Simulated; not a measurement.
Species: Ce4+. Configuration: [Kr] 4d10 5s1 5p6 5d1 (not the ground configuration). All-electron calculation, Dirac Kohn-Sham, AM05, spin-unpolarised, spherical densities, finite nucleus; open shells fill j = l - 1/2 first; Fermi nuclear charge, rms radius 4.8771 fm. Program: a radial shooting solver on a logarithmic mesh with Libxc functionals.

Normalised radial functions P(r) = r R(r) (large component), r in bohr:

```
   r/bohr * 4d5/2, o 5p1/2, + 5p3/2 (the largest magnitude, 1.28, reaches the edge; | marks zero, & curves that meet)
 0.002327                             &
 0.002688                             &
 0.003104                             &
 0.003585                             &
  0.00414                             &
 0.004743                             &
 0.005477                             &
 0.006326                             &o
 0.007306                             &o
  0.00837                             *&
 0.009666                             *&
  0.01116                             *&
  0.01289                             *&
  0.01489                             *+o
  0.01706                             * &
   0.0197                             * &
  0.02275                             |* &
  0.02628                             |* &
   0.0301                             |* +o
  0.03477                             | * &
  0.04015                             | * +o
  0.04637                             |  * &
  0.05355                             |   *&
  0.06135                             |    &
  0.07085                             |   &  *
  0.08183                             |  &    *
   0.0945                             |o+       *
   0.1083                            o+           *
    0.125                          o+ |             *
   0.1444                        o+   |              *
   0.1668                      o+     |              *
   0.1926                      &      |              *
   0.2207                      &      |           *
   0.2548                        &    |       *
   0.2943                           +o| *
   0.3399                        *    | +o
   0.3894                 *           |    + o
   0.4497           *                 |        +o
   0.5194     *                       |         +o
   0.5998  *                          |        o+
   0.6927  *                          |    o+
   0.7936    *                       o|+
   0.9166        *            o +     |
    1.059             * o +           |
    1.222           o+     *          |
    1.401         o+           *      |
    1.617          &              *   |
    1.868            +o             * |
    2.157                +o          *|
    2.491                    +o       *
    2.854                       +o    *
    3.297                          &  *
    3.807                            &*
    4.397                            +&
    5.037                             &
    5.818                             &
    6.719                             &
```

4d5/2: eigenvalue -156.30 eV, 1 radial node at r = 0.309 bohr, <r> = 0.740 bohr, 90 % of the charge inside 1.11 bohr. 5p1/2: eigenvalue -64.428 eV, 3 radial nodes at r = 0.103, 0.308, 0.777 bohr, <r> = 1.58 bohr, 90 % of the charge inside 2.27 bohr. 5p3/2: eigenvalue -61.054 eV, 3 radial nodes at r = 0.109, 0.321, 0.809 bohr, <r> = 1.64 bohr, 90 % of the charge inside 2.35 bohr.

Run time: the calculation behind this needed 0.1 s of wall time on one thread (processor not recorded).
